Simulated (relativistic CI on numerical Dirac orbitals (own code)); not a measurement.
Computed by Dirac-Coulomb-Breit CI, orbitals from a KLI potential per configuration, model QED (radiative potential, 1s self-energy scaled to tabulated hydrogen-like ionisation energies), unscaled Slater integrals (own radial code, finite nucleus).

The strongest absorption lines from the ground level of an ion, among the configurations computed and to levels below about 871 eV (vacuum wavelength in nm, gf): 2.6615 (1.8), 2.6676 (2.4), 2.6727 (3.7), 2.8160 (0.079), 3.2492 (0.66), 4.4431 (2.6), 4.5198 (1.3), 4.8787 (0.15).

Task: Which ion is it?
A. Ra LIV
B. Hg XLVI
C. Ra LII
D. Cm LXII

Result: A. Ra LIV has 35 electrons and the ground level 4s²4p⁵ ²P°3/2; the strongest line goes to 4s²4p⁴4d ²D5/2. The pattern of lines fixes the number of electrons, and along that sequence the line energies rise steadily with the charge (about as its square where n changes within one kind of shell, about linearly where n is kept but much faster in heavy ions where fine structure, which grows about as Z⁴, sets the gap, and irregularly where shells cross), which fixes Z. Configurations outside the model, such as inner-shell arrays, can give stronger lines. At this charge energies of transitions that change n are usually good to better than 1 %, and those within a shell (Δn = 0) to a few per cent.

LS names give the leading component of a level, which can be under half, so a name can repeat, a term be missing and a line seem to break the LS rules.

The run behind this took 2.1 s of wall time on one thread of Intel Xeon Platinum 8375C (Ice Lake). The host was shared, so the time is rough.
